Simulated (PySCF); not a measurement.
# NMR parameters of TaCpBr4

TaCpBr4, C5H5Br4Ta, point group C1.

Bonds: Ta1-C2 2.413 Å, Ta1-C3 2.427 Å, Ta1-C4 2.438 Å, Ta1-C5 2.434 Å, Ta1-C6 2.419 Å, Ta1-Br12 2.521 Å, Ta1-Br13 2.522 Å, Ta1-Br14 2.523 Å, Ta1-Br15 2.520 Å, C2-C3 1.417 Å, C2-C6 1.417 Å, C3-C4 1.417 Å, C4-C5 1.417 Å, C5-C6 1.417 Å. C2 carries H7; C3 carries H8; C4 carries H9; C5 carries H10; C6 carries H11.

GIAO calculations in PySCF 2.14.0 with density-fitted response routines on the PBE0-D3(BJ)/def2-SVP structure: isolated species, scalar relativity only through the core potential, equivalent atoms averaged; basis pcSseg-1 (def2-TZVP on Ta).

Question: Give the isotropic shieldings (ppm) with KT2, PBE0.

Answer: 
| atoms | environment | KT2 | PBE0 |
| --- | --- | --- | --- |
| Br12/Br13/Br14/Br15 | bromine bonded to Ta | 1004 | 1185 |
| C2/C3/C4/C5/C6 | carbon bonded to 2 C, Ta, H | 69.0 | 60.7 |
| H7/H8/H9/H10/H11 | hydrogen on a carbon bonded to 2 C, Ta | 24.39 | 24.26 |
| HOMO–LUMO gap (eV) | – | 1.73 | 3.55 |

Question: And the chemical shifts, against references computed in the same way?

Answer: 
| atoms | nucleus, reference | KT2 | PBE0 |
| --- | --- | --- | --- |
| Br12/Br13/Br14/Br15 | ⁷⁹Br, HBr | 1573 | 1399 |
| C2/C3/C4/C5/C6 | ¹³C, TMS | 114.2 | 123.7 |
| H7/H8/H9/H10/H11 | ¹H, TMS | 6.79 | 7.00 |

Question: Which part of the shielding of Br12/Br13/Br14/Br15 depends on the functional?

Answer: Diamagnetic: KT2 3128, PBE0 3123 ppm; paramagnetic: KT2 -2124, PBE0 -1938 ppm. The diamagnetic part, set mainly by inner electrons, hardly moves; the paramagnetic part goes with low-lying magnetically allowed excitations and carries the spread.

Ta is described by an effective core potential, so it has no shielding of its own here; spin–orbit effects on the atoms bonded to it, which can be large, are absent, and the values of these neighbours are rough. Relativistic effects, spin–orbit coupling among them, are left out; they matter for Br and for the light atoms bonded to it. The averaged Br atoms aren't alike in the static structure (σ from 926 to 1081 ppm); the average presumes fast exchange among these sites.

Wall times with 15 atoms in the input: KT2/pcSseg-1 Ta:def2-TZVP NMR shielding, 53 s; PBE0/pcSseg-1 Ta:def2-TZVP NMR shielding, 57 s. They ran on 2 threads of AMD EPYC 9R45. This isn't a like-for-like benchmark. The hosts were shared with other jobs.
